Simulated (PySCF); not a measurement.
## Predicted spectroscopic data

PySCF 2.14.0 with density-fitted response routines calculation with GIAO PBE0/pcSseg-1 shieldings and geometry from PBE0-D3(BJ)/def2-SVP; no relativistic terms, no solvent, rapidly exchanging positions averaged, one computed conformer.

Shifts are taken against calculated references (same method and geometry level): ¹H (31.27 ppm) and ¹³C (184.41 ppm) against TMS. Splittings of carbon signals by F and P are missing where no couplings were computed. Where no couplings were computed, multiplicities follow the n + 1 count of equivalent neighbours, and m marks all less simple cases (inequivalent or close neighbours, rings, F or P nearby). Shifts are as computed. Against solution values, carbons near 30 ppm lie about +2 ppm off and those near 130 ppm about +5 ppm; carbons on S a further +3 ppm. Of 1211 compounds with measured shifts, 218 miss one by over three times the rms of a fit or turn the order of signals round; such compounds aren't used in these exercises.

Compound 1 (C₆H₈NPS). ¹H NMR (600 MHz, computed): δ 8.93 (m, 1H), 8.22 (m, 1H), 2.88 (m, 3H), 2.33 (s, 3H). ¹³C{¹H} NMR (computed): δ 195.6, 168.6, 144.4, 140.7, 31.0, 16.7. Structure: SMILES CSc1cnc(C)pc1.

Compound 2 (C₆H₁₄Si₂). ¹H NMR (600 MHz, computed): δ 4.20 (s, 3H), 4.12 (s, 2H), 1.07 (s, 9H). ¹³C{¹H} NMR (computed): δ 120.6 (C), 112.9 (C), 27.8 (CH3), 18.2 (C). Structure: SMILES C(C)(C)(C)[SiH2]C#C[SiH3].

Of two timed runs behind this (PBE0/pcSseg-1 NMR shielding; inputs of 17 to 22 atoms), the shorter took 42 s of wall time and the longer 46 s, on one thread of Intel Xeon 6975P-C (where recorded). Some hosts were shared with other jobs, which can slow a run.
